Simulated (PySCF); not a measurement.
Ga2(mu-F)2(H)4 (F₂Ga₂H₄), SMILES [F][GaH2].[F][GaH2] (of the two monomers; the molecule is their bridged dimer), neutral, multiplicity 1. Atoms are numbered in the order given.

```xyz
8

Ga     0.0000     0.0000     1.5097
Ga     0.0000     0.0000    -1.5097
F      0.0000    -1.2413     0.0000
H      1.4386     0.0000     2.1032
H     -1.4386     0.0000     2.1032
F      0.0000     1.2413     0.0000
H      1.4386     0.0000    -2.1032
H     -1.4386     0.0000    -2.1032
```
Charge 0, spin multiplicity 1.

Geometry: B3LYP-D3(BJ)/def2-SVP. The isomer is the one that the SMILES or the coordinates give; other isomers of the formula were not compared.

Level of theory: PySCF with PBE0/pcSseg-1.

GIAO shieldings, no solvent; atoms alike by connectivity are averaged. δ = σ(ref) − σ: ¹⁹F against CFCl3 (σ = 167.2 ppm); ¹H against TMS (σ = 31.56 ppm), references at their B3LYP-D3(BJ)/def2-TZVP geometries, non-relativistic.

Computed chemical shifts:
```csv
nucleus,atoms,count,δ (ppm)
¹⁹F,"F3, F6",2,-190.9
¹H,"H4, H5, H7, H8",4,5.42
```
